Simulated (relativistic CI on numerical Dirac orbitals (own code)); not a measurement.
Calculated at this level of theory: Dirac-Coulomb-Breit CI, separate exchange-only KLI orbitals for each configuration, model QED, unscaled Slater integrals (own radial code, finite nucleus).

The strongest absorption lines from the ground level of an ion, among the configurations computed and to levels below about 41200 eV (vacuum wavelength in nm, gf): 0.03755 (0.21), 0.04639 (0.14), 0.04709 (0.87), 0.05042 (0.29), 0.05183 (0.028), 0.15936 (0.51).

(1) Which ion is it?
A. Rg105+
B. Lr99+
C. Lr95+
D. Lr97+

Results:

(1) D. Lr97+ has 6 electrons and the ground level 2s2 2p2 3P_0; the strongest line goes to 2s2 2p 3d 3D°_1. The pattern of lines fixes the number of electrons, and along that sequence the line energies rise steadily with the charge (about as its square where n changes within one kind of shell, about linearly where n is kept but much faster in heavy ions where fine structure, which grows about as Z⁴, sets the gap, and irregularly where shells cross), which fixes Z. Configurations outside the model, such as inner-shell arrays, can give stronger lines. At this charge energies of transitions that change n are usually good to better than 1 %, and those within a shell (Δn = 0) to a few per cent.

LS names give the leading component of a level, which can be under half, so a name can repeat, a term be missing and a line seem to break the LS rules.

Cost: the run behind this took 1.1 s (wall time) on one thread (processor not recorded).
